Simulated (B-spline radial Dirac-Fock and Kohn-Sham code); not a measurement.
# Binding energies of Pa⁵⁴⁺ at several levels of theory

System: Pa⁵⁴⁺ in the configuration 1s2 2s2 2p6 3s2 3p6 3d10 4s2 4p6 4d1.

The density-functional columns are spherical, spin-unpolarised Dirac-Kohn-Sham results without Breit or QED terms: −ε is minus the orbital energy of the initial state and ΔSCF the difference of two total energies. The reference in the last column comes from ΔSCF Dirac-Fock with Breit, self-energy and vacuum polarisation, finite nucleus, configuration average. All numbers are from a radial finite-basis atomic code, in eV; a selection of levels is shown. For the 1s level of heavy atoms much of the gap between ΔSCF and the reference is the Breit and QED part, -711.5 eV here; for other levels the error of the functional can be larger.

```tsv
level	LDA −ε	LDA ΔSCF	Dirac-Fock
K (1s)	115496.1	116290.7	115584.5
L1 (2s)	23876.8	24058.6	24091.7
L2 (2p1/2)	23152.8	23380.3	23296.8
L3 (2p3/2)	19526.3	19711.7	19708.0
M1 (3s)	8090.2	8164.9	8225.7
M2 (3p1/2)	7766.2	7845.6	7876.2
M3 (3p3/2)	6906.0	6977.3	7014.8
M4 (3d3/2)	6397.0	6479.3	6475.0
M5 (3d5/2)	6219.2	6298.8	6300.2
N1 (4s)	3813.8	3852.6	3865.8
N2 (4p1/2)	3669.6	3709.2	3699.3
N3 (4p3/2)	3382.4	3418.9	3415.5
N4,5 (4d)	3125.5	3163.2	3158.1
```

Values without a named source are computed, but for edge energies of neutral atoms, which are taken from tables.
